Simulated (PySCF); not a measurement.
Job file and geometry (Å, from PBE0-D3(BJ)/def2-SVP) of an NMR shielding run on SnHMe2(OSiMe3), C₅H₁₆OSiSn, GIAO PBE0/pcSseg-1 Sn:def2-TZVP NMR shielding, core potentials past Kr, else non-relativistic, gas phase (PySCF); density fitting, a coarse starting grid and PySCF grid level 2 are the driver's defaults:

```
$ OMP_NUM_THREADS=1 python probes_run.py task.json out

{"job": {"kind": "nmr", "xc": "PBE0", "basis": {"default": "pcSseg-1", "Sn": "def2-TZVP"}}, "charge": 0, "multiplicity": 1}
Sn     1.052983     1.573940    -0.186794
H      1.192469     1.671351     1.529248
C      2.944958     1.335882    -1.157840
H      3.458156     0.453184    -0.751726
H      3.576086     2.222496    -1.001178
H      2.785698     1.191561    -2.235699
C     -0.148671     3.152295    -0.996736
H     -1.146078     3.131213    -0.535820
H     -0.252136     3.013030    -2.082341
H      0.317137     4.129265    -0.801967
O      0.068168    -0.106842    -0.596737
Si    -0.749116    -1.224973     0.317558
C      0.413289    -2.016786     1.569207
C     -1.419007    -2.528322    -0.850591
C     -2.165877    -0.394969     1.238897
H     -0.106140    -2.773287     2.179818
H      0.829429    -1.263271     2.257865
H      1.257059    -2.513040     1.063423
H     -0.598298    -3.017156    -1.398475
H     -1.978832    -3.306780    -0.307860
H     -2.094521    -2.074698    -1.592627
H     -1.793144     0.380209     1.929175
H     -2.862195     0.087354     0.534294
H     -2.739088    -1.122155     1.836864
```

Question: Write the output of this run.

Answer: 
```
coarse grid: 85072 points
cycle   1  E = -776.3277010397  dE = -3.441e+01  |g| = 3.232e+00  |ddm| = 3.128e+01
cycle   2  E = -714.0244096453  dE =  6.230e+01  |g| = 1.281e+01  |ddm| = 4.033e+01
cycle   3  E = -778.6521976664  dE = -6.463e+01  |g| = 8.060e-01  |ddm| = 3.946e+01
cycle   4  E = -778.6787084105  dE = -2.651e-02  |g| = 7.705e-01  |ddm| = 1.193e+00
cycle   5  E = -778.7860244769  dE = -1.073e-01  |g| = 1.178e-01  |ddm| = 5.792e-01
cycle   6  E = -778.7883028770  dE = -2.278e-03  |g| = 6.668e-02  |ddm| = 1.586e-01
cycle   7  E = -778.7892499155  dE = -9.470e-04  |g| = 1.062e-02  |ddm| = 6.132e-02
cycle   8  E = -778.7892759775  dE = -2.606e-05  |g| = 3.046e-03  |ddm| = 1.235e-02
cycle   9  E = -778.7892779889  dE = -2.011e-06  |g| = 7.459e-04  |ddm| = 3.419e-03
final grid: 179176 points
cycle  10  E = -778.7893247439  dE = -1.383e-07  |g| = 8.103e-04  |ddm| = 3.611e-03
cycle  11  E = -778.7893246750  dE =  6.888e-08  |g| = 9.604e-04  |ddm| = 1.459e-03
cycle  12  E = -778.7893249012  dE = -2.262e-07  |g| = 8.292e-05  |ddm| = 7.987e-04
cycle  13  E = -778.7893249024  dE = -1.214e-09  |g| = 2.555e-05  |ddm| = 7.646e-05
cycle  14  E = -778.7893249025  dE = -1.162e-10  |g| = 7.171e-06  |ddm| = 2.343e-05
converged SCF energy = -778.7893249025

GIAO shielding tensors (ppm)
atom      isotropic    diamagn.    paramagn.     s11        s22        s33       span
  0 Sn         nan         nan         nan        nan        nan        nan        nan
  1 H       25.572      31.596      -6.024     17.574     21.243     37.899     20.325
  2 C      188.362     252.791     -64.429    177.901    192.160    195.024     17.124
  3 H       30.750      31.996      -1.246     24.686     28.764     38.799     14.112
  4 H       31.240      27.003       4.237     25.499     27.671     40.550     15.051
  5 H       30.753      30.761      -0.008     25.440     28.141     38.678     13.238
  6 C      187.907     252.927     -65.021    177.370    191.576    194.774     17.403
  7 H       30.764      32.589      -1.826     24.600     29.142     38.549     13.948
  8 H       30.755      30.783      -0.028     25.587     28.024     38.653     13.066
  9 H       31.224      27.211       4.013     25.529     27.606     40.537     15.008
 10 O      285.402     406.349    -120.947    249.834    294.978    311.394     61.560
 11 Si     335.759     883.244    -547.485    307.463    323.469    376.345     68.881
 12 C      182.376     258.306     -75.930    172.963    183.816    190.349     17.387
 13 C      182.028     256.726     -74.698    172.933    182.165    190.987     18.054
 14 C      181.701     258.630     -76.930    172.286    182.765    190.051     17.765
 15 H       31.465      30.720       0.745     27.216     28.442     38.736     11.520
 16 H       31.148      34.664      -3.516     26.780     30.670     35.995      9.215
 17 H       31.191      33.230      -2.039     27.547     28.869     37.158      9.611
 18 H       31.019      32.189      -1.170     26.850     29.076     37.129     10.279
 19 H       31.499      29.784       1.714     27.293     28.669     38.534     11.240
 20 H       31.025      32.330      -1.305     26.820     29.124     37.131     10.310
 21 H       31.235      34.904      -3.669     27.125     30.660     35.921      8.796
 22 H       31.145      33.631      -2.486     27.498     29.025     36.913      9.414
 23 H       31.422      30.856       0.567     27.131     28.400     38.736     11.606
```

Sn is described by an effective core potential, so it has no shielding of its own here; spin–orbit effects on the atoms bonded to it, which can be large, are absent, and the values of these neighbours are rough.

Size and cost of the density-fitted run: 256 basis functions, 81 s wall time on 1 thread of an Arm Neoverse V1, shared host; peak memory 1.4 GiB.
